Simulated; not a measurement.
Isolated molecules relaxed with PBE0-D4/def2-TZVP; ΔE leaves out vibrations. CCSD(T)/CBS adds triple-zeta CCSD(T) − MP2 to the extrapolated MP2 energy (def2 sets, frozen cores). Functionals use def2-TZVPP. B3LYP here is the variant with VWN-RPA as its local correlation; programs differ in this. HSE06 is defined as in plane-wave codes. Elements past krypton have def2 core potentials. For Sn outer-core shells are correlated without core-valence functions, which leaves a few kJ/mol of doubt a bond. Each species was taken in one conformer, which may not be the lowest.

Reaction (ligand exchange at the Al–N bond): `CC[NH][AlH2]` + `[SH][SnH3]` → `[AlH2][S][SnH3]` + `CCN`

```
             level  ΔE (kJ/mol)  difference from CCSD(T)/CBS
       LDA (SPW92)        -24.5                          7.7
            PBE-D4        -30.7                          1.5
         revPBE-D4        -29.3                          2.9
           BLYP-D4        -19.8                         12.4
         r2SCAN-D4        -30.5                          1.7
            B97M-V        -28.6                          3.6
           PBE0-D4        -34.4                         -2.2
          B3LYP-D4        -23.9                          8.3
        r2SCANh-D4        -31.7                          0.5
        r2SCAN0-D4        -33.2                         -1.0
          HSE06-D4        -34.8                         -2.6
          BHLYP-D4        -29.3                          2.9
            B2PLYP        -24.9                          7.3
          PBE-QIDH        -34.6                         -2.4
               PBE        -30.0                          2.2
            revPBE        -31.4                          0.8
              BLYP        -19.0                         13.2
            r2SCAN        -30.6                          1.6
              PBE0        -33.8                         -1.6
             B3LYP        -22.6                          9.6
           r2SCANh        -31.7                          0.5
           r2SCAN0        -33.2                         -1.0
             HSE06        -34.1                         -1.9
             BHLYP        -25.7                          6.5
         CAM-B3LYP        -20.0                         12.2
           LC-ωPBE        -30.2                          2.0
RPA@PBE/def2-TZVPP        -24.0                          8.2
       HF/def2-SVP        -30.6                          1.6
      MP2/def2-SVP        -25.0                          7.2
     CCSD/def2-SVP        -23.3                          8.9
  CCSD(T)/def2-SVP        -23.2                          9.0
     HF/def2-TZVPP        -30.9                          1.3
    MP2/def2-TZVPP        -29.7                          2.5
SCS-MP2/def2-TZVPP        -26.7                          5.5
CCSD(T)/def2-TZVPP        -27.8                          4.4
     HF/def2-QZVPP        -29.7                          2.5
SCS-MP2/def2-QZVPP        -28.9                          3.3
      HF/CBS(def2)        -29.6                          2.6
     MP2/CBS(def2)        -34.2                         -2.0
    CCSD/CBS(def2)        -31.5                          0.7
       CCSD(T)/CBS        -32.2                            0
```

Largest T1 diagnostic among the species: 0.013.

From PBE to PBE0 (25 % exact exchange), in def2-TZVPP and without D4, ΔE moves by −3.8 kJ/mol. Leaving LDA and LC-ωPBE aside and taking each functional with its dispersion term where it has one, the values spread over 15.0 kJ/mol, from HSE06-D4 to BLYP-D4. LDA lies +5.5 kJ/mol from PBE without D4. At CCSD(T), def2-SVP lies +9.0 kJ/mol from the extrapolated value and def2-TZVPP +4.5 kJ/mol.

CCSD(T)/CBS has its own doubt, a few kJ/mol and more with outer-core shells, so smaller differences from it don't rank the levels.

Wall-clock times of runs on species here (6 to 12 atoms): HSE06-D4/def2-TZVPP single point, 1.1 s; CCSD(T)/def2-SVP single point (4 runs), 0.8 to 5.5 s each; PBE0-D4/def2-TZVPP single point (4 runs), 1 to 4.5 s each; r2SCANh-D4/def2-TZVPP single point (4 runs), 1.6 to 8 s each; MP2/def2-QZVPP single point (4 runs), 4.4 to 47 s each; PBE0-D4/def2-TZVP vibrational analysis (4 runs), 25 s to 3.7 min each. They ran on 2 threads of Arm Neoverse V1 (where recorded). Some hosts were shared, so the times are rough. The program was a development build.
